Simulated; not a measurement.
**Question.** Name a neutral molecule of B, C, Si and H with HOMO energy (PBE/def2-TZVPP) between -6.90 and -6.60 eV and LUMO energy (ωB97M-V/def2-TZVPP) between -0.25 and 0.05 eV (PBE0-D4/def2-TZVP geometry).

**Answer.** `BC(C)B[SiH3]` (-6.75 eV, -0.11 eV); `BC(=C)C[SiH3]` (-6.63 eV, -0.06 eV). Other molecules can fit too; these were computed, each in one conformer that needn't be the lowest.

Wall-clock time of a run on species here: PBE0-D4/def2-TZVP vibrational analysis, 3.2 min. It ran on 4 threads of Intel Xeon 6975P-C. Shared host; development build.
